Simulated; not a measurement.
Species: He+. Configuration: 1s1. Method: scalar-relativistic Kohn-Sham, LDA (Slater exchange, Perdew-Wang correlation), spin-unpolarised, spherical densities, finite nucleus; Gaussian nuclear charge, rms radius 1.6755 fm; without spin polarisation the odd electron is poorly described; computed with a radial shooting solver on a logarithmic mesh with Libxc functionals.

Unscreened Slater integrals over Kohn-Sham orbitals (cm^-1). Empty in this configuration: 2s.

integral    value
F0(1s,1s)  259970
F0(1s,2s)   73892
G0(1s,2s)  6500.3
F0(2s,2s)   52406

Cost: the run behind this needed 0.03 s of wall time on one thread of Intel Xeon Platinum 8488C. The host was shared with other jobs, which can slow a run.
